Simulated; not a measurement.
The numbers below are computed, except where a source is named.
Lr4+, 99 electrons, occupied as [Hg] 5f14 6p5 (not the ground configuration).

Level of theory: Dirac Kohn-Sham, exchange-only B88, spin-unpolarised, spherical densities, finite nucleus; open shells are shared between the two j in proportion to 2j + 1; Fermi nuclear charge, rms radius 5.95 fm (estimated from 0.836 A^(1/3) + 0.57 fm) (a radial shooting solver on a logarithmic mesh with Libxc functionals).

Energy parts (eV):
total: -1026373.19
kinetic: 1351004.97
electron-nucleus: -2733523.01
Hartree: 372174.42
exchange: -16029.57

Orbitals (lengths in bohr, moments of r in powers of bohr; r(90%) holds 90 % of the orbital's charge):
orbital     occ.  eigenvalue (eV)  r(90%)       <r^4>
1s1/2          2        -153303.1  0.0215   1.047e-07
2s1/2          2        -29980.84  0.0752  0.00001331
2p1/2          2        -29084.64  0.0643   7.269e-06
2p3/2          4        -22252.93  0.0801  0.00001720
3s1/2          2        -7857.734   0.183   0.0004736
3p1/2          2        -7433.666   0.175   0.0003908
3p3/2          4        -5813.885   0.204   0.0007286
3d3/2          4        -5147.444   0.181   0.0004473
3d5/2          6        -4843.833   0.189   0.0005292
4s1/2          2        -2155.562   0.381    0.009121
4p1/2          2        -1955.043   0.380    0.008986
4p3/2          4        -1509.552   0.435     0.01552
4d3/2          4        -1194.066   0.435     0.01527
4d5/2          6        -1116.448   0.451     0.01758
4f5/2          6        -700.6719   0.440     0.01575
4f7/2          8        -678.7349   0.447     0.01683
5s1/2          2        -534.0484   0.755      0.1443
5p1/2          2        -449.3237   0.781      0.1640
5p3/2          4        -330.9085   0.899      0.2881
5d3/2          4        -207.1353   0.996      0.4296
5d5/2          6        -189.8127    1.04      0.5051
6s1/2          2        -109.4278    1.66       3.307
6p1/2    1.66667         -83.2109    1.84       4.973
6p3/2    3.33333         -63.7647    2.19       9.982
5f5/2          6         -52.3027    1.50       2.321
5f7/2          8         -49.5887    1.55       2.654

The highest occupied level is 5f7/2 at -49.589 eV. Summed over all electrons, <r^2> = 42.95 bohr^2, which gives a Langevin (diamagnetic) susceptibility term of -34 x 10^-6 cm^3/mol. The electron density at the nucleus is 1.574e+07 e/bohr^3. The density falls to 0.001 e/bohr^3 at r = 3.11 bohr.

Time and hardware: the calculation behind this took 0.25 s of wall time on one thread (processor not recorded).
